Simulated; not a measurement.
A set of 12 reactions (substitution), with CCSD(T)/CBS values in kJ/mol:

| reaction | ΔE |
| --- | --- |
| `C=C([SiH3])[SiH2]C` + `OC=S` → `C=C([SiH3])OC=S` + `C[SiH3]` | 73.8 |
| `N[CH](O)[InH2]` + `SS` → `NC(O)SS` + `[InH3]` | -14.9 |
| `C[O][Al]([CH3])[Cl]` + `O[Si](F)(Cl)Cl` → `CO[Si](F)(Cl)Cl` + `C[O][AlH][Cl]` | 102.3 |
| `NC(O)(F)[SiH3]` + CH₃OH → `COC(N)(O)F` + SiH₄ | -30.7 |
| `BCC(C)[SiH3]` + H–F → `BCC(C)F` + SiH₄ | 47.7 |
| `BCC(C)[SiH3]` + NH₃ → `BCC(C)N` + SiH₄ | 50.7 |
| `CC1(C)C=C1` + HI → `CI` + `CC1C=C1` | 11.0 |
| `CC1BC[SiH2]1` + `NBBr` → `CNBBr` + `B1C[SiH2]C1` | 23.1 |
| `COCCS` + NH₃ → `COCCN` + H₂S | 31.8 |
| `C=CC#[C][GaH2]` + `C=CCS` → `C=CCSC=C` + `C#[C][GaH2]` | 22.3 |
| `FBC[CH2][GaH2]` + CH₃OH → `CO[CH2][GaH2]` + `CBF` | 40.4 |
| `NC(O)(F)[SiH3]` + H–F → `NC(F)(F)[SiH3]` + H₂O | 8.5 |

Program: an electronic-structure code. Geometries: PBE0-D4/def2-TZVP. ΔE: electronic, gas phase. CBS: MP2 limit from def2 TZ/QZ plus the TZ coupled-cluster correction, frozen cores. This one scheme is used for every species. Functionals use def2-TZVPP. B3LYP here is the variant with VWN-RPA as its local correlation; programs differ in this. Elements past krypton have def2 core potentials. For Br, Ga, I, In outer-core shells are correlated without core-valence functions, which leaves a few kJ/mol of doubt a bond. Scalar relativity is left out up to krypton. Each species was taken in one conformer, which may not be the lowest.

(1) Give the mean, mean absolute and largest difference (level minus CCSD(T)/CBS, kJ/mol) for: PBE0-D4, ωB97M-V, PBE, r2SCAN, PBE0, B3LYP, HF/def2-TZVPP, MP2/def2-TZVPP, SCS-MP2/def2-TZVPP, CCSD/def2-TZVPP, HF/def2-QZVPP, MP2/def2-QZVPP, MP2/CBS(def2), CCSD/CBS(def2). (Best estimate.)

The largest T1 diagnostic in the set is 0.018, for `OC=S` (customary mark 0.02).

CCSD(T)/CBS is a level of theory with its own doubt, and the functionals carry their triple-zeta basis error, so these figures describe this set and don't rank the functionals.

## Answers

(1) The calculation gave: 
| level | mean | mean absolute | largest |
| --- | --- | --- | --- |
| PBE0-D4 | -1.6 | 3.2 | -10.9 |
| ωB97M-V | -3.3 | 4.0 | -12.1 |
| PBE | -3.3 | 5.7 | -17.0 |
| r2SCAN | -4.2 | 5.9 | -18.0 |
| PBE0 | -2.9 | 4.6 | -13.5 |
| B3LYP | -6.9 | 9.3 | -28.7 |
| HF/def2-TZVPP | -12.4 | 14.6 | -39.6 |
| MP2/def2-TZVPP | 1.7 | 3.1 | 7.6 |
| SCS-MP2/def2-TZVPP | -2.3 | 3.2 | -6.1 |
| CCSD/def2-TZVPP | -2.8 | 4.4 | -9.2 |
| HF/def2-QZVPP | -12.2 | 14.5 | -39.0 |
| MP2/def2-QZVPP | 3.0 | 3.4 | 11.1 |
| MP2/CBS(def2) | 4.0 | 4.5 | 13.3 |
| CCSD/CBS(def2) | -0.6 | 1.5 | -3.6 |

Wall times of runs on species here (2 to 16 atoms): PBE0-D4/def2-TZVPP single point (41 runs), 0.15 to 14 s each on 2 to 4 threads, plus one NVIDIA H100 GPU for one of the runs; wB97M-V/def2-TZVPP single point (41 runs), 0.55 to 28 s each on 2 to 4 threads, plus one NVIDIA H100 GPU for one of the runs; PBE0-D4/def2-TZVP relaxation (41 runs), 0.6 s to 3 min each on 2 to 4 threads, plus one NVIDIA H100 GPU for one of the runs; PBE0-D4/def2-TZVP vibrational analysis (37 runs), 0.8 s to 6.7 min each on 2 to 4 threads. They ran on various AMD EPYC, Arm Neoverse and Intel Xeon processors (where recorded). Some hosts and some GPUs were shared, so the times are rough. The program was a development build.
